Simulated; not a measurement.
Geometry optimisation, DFT PBE, scalar-relativistic, plane waves, PAW.

input.yaml

```yaml
crystal:
  lattice:
    - [7.67918, 0.0, 0.0]
    - [3.83959, 6.650365, 0.0]
    - [0.0, 0.0, 18.868765]
  atoms:
    - { symbol: H, position: [0.16666666, 0.16666666, 0.05299764] }
    - { symbol: H, position: [0.66666664, 0.16666666, 0.05299764] }
    - { symbol: H, position: [0.16666666, 0.66666663, 0.05299764] }
    - { symbol: H, position: [0.66666664, 0.66666663, 0.05299764] }
    - { symbol: Si, position: [0.16666666, 0.16666666, 0.1324941] }
    - { symbol: Si, position: [0.66666664, 0.16666666, 0.1324941] }
    - { symbol: Si, position: [0.16666666, 0.66666663, 0.1324941] }
    - { symbol: Si, position: [0.66666664, 0.66666663, 0.1324941] }
    - { symbol: Si, position: [-0.16666666, 0.33333332, 0.17403116] }
    - { symbol: Si, position: [0.33333332, 0.33333332, 0.17403116] }
    - { symbol: Si, position: [-0.16666666, 0.83333329, 0.17403116] }
    - { symbol: Si, position: [0.33333332, 0.83333329, 0.17403116] }
    - { symbol: Si, position: [-0.16666666, 0.33333332, 0.29864233] }
    - { symbol: Si, position: [0.33333332, 0.33333332, 0.29864233] }
    - { symbol: Si, position: [-0.16666666, 0.83333329, 0.29864233] }
    - { symbol: Si, position: [0.33333332, 0.83333329, 0.29864233] }
    - { symbol: Si, position: [0.0, 0.0, 0.34017939] }
    - { symbol: Si, position: [0.49999998, 0.0, 0.34017939] }
    - { symbol: Si, position: [0.0, 0.49999997, 0.34017939] }
    - { symbol: Si, position: [0.49999998, 0.49999997, 0.34017939] }
    - { symbol: H, position: [0.49999998, 0.0, 0.41702597] }
    - { symbol: H, position: [0.0, 0.49999997, 0.41702597] }
    - { symbol: H, position: [0.49999998, 0.49999997, 0.41702597] }
    - { symbol: Ru, position: [0.75048458, 0.49724963, 0.43557514], spin: 1.0 }
magnetization:
  spin_polarized: true
basis:
  ecutwfc: 420.0
kpoints:
  mp_grid: { grid: [2, 2, 1] }
hamiltonian:
  xc: pbe
  pseudopotentials: { kind: paw, paw: { folder: soft_1 } }
scf:
  occupations: { method: fermi_dirac, width: 0.05 }
  lower_state_search: "off"
relax:
  f_tol: 0.03
  max_steps: 60
  adjacent_minimum: "off"
  constraints: [{ sites: [0, 1, 2, 3, 4, 5, 6, 7] }]
output:
  write_density: true
  write_potential: true
  elf: true
  volumetric_format: npy
```

Run as:

```bash
$ dft run input.yaml --threads 2 --pin off --max-ram 5120MiB --backend cpu --events-out ev --progress --plain --runs-dir out
```

Problem. Where does it end, and by what steps?

Solution. The run was cut off at its time limit. Limits of this set-up: coarse k mesh, thin slab, slab without dipole correction. After 31 steps the energy has fallen by 2.470 eV; H23 moved furthest, 2.02 Å. Parted: Si20–H23 (1.45 → 2.60 Å). Joined: Si17–Ru24 (3.77 → 2.38 Å).

```tsv
step	energy less start (eV)	largest force component (eV/Å)	accepted
0	0.0000	2.736	yes
2	-1.3110	0.498	yes
4	-1.8122	0.711	yes
6	-2.1830	0.586	yes
8	-2.2592	0.075	yes
10	-2.2745	0.091	yes
12	-2.2830	0.078	yes
14	-2.2126	0.453	no
16	-2.2978	0.136	yes
18	-2.3120	0.062	yes
20	-2.3235	0.115	yes
22	-2.3638	0.176	yes
24	-2.4358	0.207	yes
26	-2.4499	0.221	no
28	-2.4682	0.098	yes
30	-2.4692	0.092	yes
31	-2.4700	0.034	yes
```

```xyz
24
Lattice="7.6792 0.0000 0.0000 3.8396 6.6504 0.0000 0.0000 0.0000 18.8688" Properties=species:S:1:pos:R:3
H 1.920 1.108 1.000
H 5.759 1.108 1.000
H 3.840 4.434 1.000
H 7.679 4.434 1.000
Si 1.920 1.108 2.500
Si 5.759 1.108 2.500
Si 3.840 4.434 2.500
Si 7.679 4.434 2.500
Si -0.003 2.220 3.089
Si 3.841 2.223 3.300
Si 1.929 5.537 3.304
Si 5.746 5.533 3.354
Si 0.143 2.229 5.333
Si 3.932 2.208 5.683
Si 1.974 5.583 5.689
Si 5.785 5.535 5.789
Si 0.008 0.165 6.417
Si 3.883 0.002 6.472
Si 1.942 3.307 6.305
Si 5.943 3.210 6.399
H 3.912 0.028 7.973
H 1.579 3.094 7.849
H 6.221 1.398 8.238
Ru 7.561 2.142 7.737
```

Time of the run: 17 min on 2 threads of Arm Neoverse V2, on a shared host, peak memory 2 GiB.
